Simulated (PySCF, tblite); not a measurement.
Isomers of C5H10SSi, one GFN2-xTB conformer each. Single-point energies are computed at PBE0/pcSseg-1 (PySCF, gas phase, no added dispersion term), electronic only.

```csv
SMILES,GFN2-xTB relative energy (kJ/mol)
C/C=C/C=C/S[SiH3],0.0
C#C[SiH2]SCCC,84.1
C/C=C(/[SiH3])C(C)=S,65.8
C=C[Si]1(SC)CC1,189.7
[SiH3]S[C@H]1CC12CC2,23.6
C/C=C\C=C/S[SiH3],13.4
```

Conformers: `[CH3:1]/[CH:2]=[CH:3]/[CH:4]=[CH:5]/[S:6][SiH3:7]` with C2–C3–C4–C5 179°, C4–C5–S6–Si7 -6°; `[CH:1]#[C:2][SiH2:3][S:4][CH2:5][CH2:6][CH3:7]` with C2–Si3–S4–C5 79°, Si3–S4–C5–C6 -70°, S4–C5–C6–C7 -175°; `[CH3:1]/[CH:2]=[C:3](/[SiH3:4])[C:5]([CH3:6])=[S:7]` with C2–C3–C5–C6 136°; `[CH2:1]=[CH:2][Si:3]1([S:4][CH3:5])[CH2:6][CH2:7]1` with C1–C2–Si3–S4 -1°, C2–Si3–S4–C5 168°; `[SiH3:1][S:2][C@H:3]1[CH2:4][C:5]12[CH2:6][CH2:7]2` with Si1–S2–C3–C4 -159°; `[CH3:1]/[CH:2]=[CH:3]\[CH:4]=[CH:5]/[S:6][SiH3:7]` with C2–C3–C4–C5 180°, C4–C5–S6–Si7 180°.

Problem. What does PBE0/pcSseg-1 give for the same structures?

Solution. 
| SMILES | PBE0/pcSseg-1 E (Eh) | PBE0/pcSseg-1 (kJ/mol) | GFN2-xTB (kJ/mol) | point group |
| --- | --- | --- | --- | --- |
| C/C=C/C=C/S[SiH3] | -883.65350 | 0.0 | 0.0 | near Cs |
| C/C=C\C=C/S[SiH3] | -883.65133 | 5.7 | 13.4 | Cs |
| C=C[Si]1(SC)CC1 | -883.64703 | 17.0 | 189.7 | C1 |
| C#C[SiH2]SCCC | -883.63733 | 42.4 | 84.1 | C1 |
| C/C=C(/[SiH3])C(C)=S | -883.63350 | 52.5 | 65.8 | C1 |
| [SiH3]S[C@H]1CC12CC2 | -883.62392 | 77.7 | 23.6 | C1 |

Both levels put the same isomer lowest; measured from each level's own lowest isomer, the values differ by up to 172.7 kJ/mol (C=C[Si]1(SC)CC1: 189.7 against 17.0). As drawn, the lowest has a C=C bond outside aromatic rings, which the highest lacks; the highest has a three-membered ring and a quaternary carbon, which the lowest lacks. Neighbours about 10 kJ/mol apart or less (C/C=C/C=C/S[SiH3] and C/C=C\C=C/S[SiH3]; C#C[SiH2]SCCC and C/C=C(/[SiH3])C(C)=S) can change places with a better method, another conformer or zero-point energy. C/C=C/C=C/S[SiH3] and C/C=C\C=C/S[SiH3] are stereoisomers, 5.7 kJ/mol apart in the conformers taken.

Problem. Which frontier levels, dipoles and rotational constants go with these structures?

Solution. 
| SMILES | HOMO (eV, PBE0/pcSseg-1) | LUMO (eV) | dipole (D) | A, B, C (MHz) |
| --- | --- | --- | --- | --- |
| C/C=C/C=C/S[SiH3] | -5.91 | -0.69 | 1.76 | 4432, 634.3, 560.5 |
| C/C=C\C=C/S[SiH3] | -5.94 | -0.77 | 1.30 | 8438, 590.6, 557.4 |
| C=C[Si]1(SC)CC1 | -6.21 | -0.58 | 0.96 | 2085, 1576, 977.7 |
| C#C[SiH2]SCCC | -6.87 | -0.46 | 1.93 | 2025, 1205, 842.4 |
| C/C=C(/[SiH3])C(C)=S | -6.17 | -2.23 | 2.47 | 2044, 1418, 975.7 |
| [SiH3]S[C@H]1CC12CC2 | -6.70 | 0.31 | 1.69 | 2989, 1189, 975.0 |

Problem. What happens when harmonic zero-point energies from GFN2-xTB frequencies are added?

Solution. 
```tsv
SMILES	ZPE (kJ/mol)	electronic (kJ/mol)	with ZPE (kJ/mol)
C/C=C/C=C/S[SiH3]	334.2	0.0	0.0
C/C=C\C=C/S[SiH3]	333.7	5.7	5.3
C=C[Si]1(SC)CC1	351.3	17.0	34.1
C#C[SiH2]SCCC	341.1	42.4	49.3
C/C=C(/[SiH3])C(C)=S	333.4	52.5	51.7
[SiH3]S[C@H]1CC12CC2	340.1	77.7	83.5
```

The zero-point energies span 17.9 kJ/mol. The order is unchanged.

Wall-clock times with 17 atoms in the input: PBE0/pcSseg-1 NMR shielding in PySCF (6 runs), 41 s to 1.8 min each. They ran on one thread of various Arm Neoverse and Intel Xeon processors. The times give a sense of scale. The hosts were shared with other jobs.
